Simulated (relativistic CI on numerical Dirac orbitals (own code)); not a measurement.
# Slater and spin-orbit integrals, Og⁵⁴⁺

These numbers are calculated, not measured: Dirac-Coulomb-Breit CI, orbitals from a KLI potential per configuration, QED by a radiative potential, unscaled Slater integrals (own radial code, finite nucleus).

Slater integrals F^k, G^k are unscaled and averaged over j, outside the closed core [Kr] 4d10; ζ comes from projecting the Hamiltonian with its Breit term on Σ l·s of the shell.

- 4f14 5s2 5p2: F^2(5p,5p) = 240890, ζ(5p) = 2.1127e+06 cm⁻¹; <r>(5p) = 0.4218, <r^2>(5p) = 0.2006 (bohr units).
- 4f14 5s2 5p 5d: ζ(5p) = 2.1147e+06, F^2(5p,5d) = 229950, G^1(5p,5d) = 277220, G^3(5p,5d) = 178110, ζ(5d) = 200760 cm⁻¹; <r>(5p) = 0.4218, <r^2>(5p) = 0.2006, <r>(5d) = 0.4529, <r^2>(5d) = 0.2316 (bohr units).
- 4f14 5s 5p3: F^2(5p,5p) = 240940, G^1(5s,5p) = 291760, ζ(5p) = 2.1075e+06 cm⁻¹; <r>(5s) = 0.3806, <r^2>(5s) = 0.1621, <r>(5p) = 0.4217, <r^2>(5p) = 0.2004 (bohr units).

Averages of the first 10 configurations, taken without configuration mixing, which lowers the lowest level and can move excited configurations by several eV; other configurations of the list can lie among them:

| Configuration | Parity | States | Average energy above the lowest level (eV) |
| --- | --- | --- | --- |
| 4f14 5s2 5p2 | even | 15 | 522.0 |
| 4f14 5s2 5p 5d | odd | 60 | 885.3 |
| 4f14 5s 5p3 | odd | 40 | 910.3 |
| 4f14 5s2 5d2 | even | 45 | 1251.8 |
| 4f14 5p4 | even | 15 | 1309.2 |
| 4f14 5s2 5p 5f | even | 84 | 1154.5 |
| 4f14 5s 5p2 5d | even | 300 | 1269.4 |
| 4f14 5s2 5p 5g | odd | 108 | 1389.8 |
| 4f14 5s2 5f2 | even | 91 | 1787.7 |
| 4f14 5s 5p2 5f | odd | 420 | 1539.2 |

Timing: the run behind this took 0.9 s (wall time) on one thread (processor not recorded).
